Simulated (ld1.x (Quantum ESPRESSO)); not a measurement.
## Pseudopotential generation for hafnium: RRKJ, PBE, scalar-relativistic.

| Item | Value |
| --- | --- |
| Element | Hf (Z = 72) |
| Generator | ld1.x (Quantum ESPRESSO) 7.5 |
| Type | norm-conserving RRKJ (Kleinman–Bylander form) |
| Functional | PBE |
| Relativity | scalar-relativistic |
| Frozen core | [Xe] 4f14 |
| Valence charge | 4 |
| Reference configuration | 5d2 6s2 6p0 |
| Partial waves | 6s (bound): rc 2.30 bohr; 6p (bound, empty): rc 2.90 bohr; 5d (bound): rc 2.20 bohr |
| Local potential | the d channel |
| Core correction | none |

All-electron outer shells of the reference configuration (PBE, scalar-relativistic, ld1.x):

| shell | level (eV) | outermost node (bohr) | outermost maximum (bohr) |
| --- | --- | --- | --- |
| 5p | -35.57 | 0.60 | 1.16 |
| 4f | -16.83 | – | 0.45 |
| 6s | -5.11 | 1.37 | 2.89 |
| 5d | -2.69 | 0.67 | 1.69 |
| 6p | -1.40 | 1.66 | 4.05 |

(1) Does this generation succeed?

Results:

(1) No. ld1.x (Quantum ESPRESSO) 7.5 stopped with "compute_chi: n is too large": the Bessel-function wave could not be built (negative determinant in compute_phi), and the routine for χ then failed on it.

Timing: the run behind this lasted 0.15 s of wall time on one thread (processor not recorded).
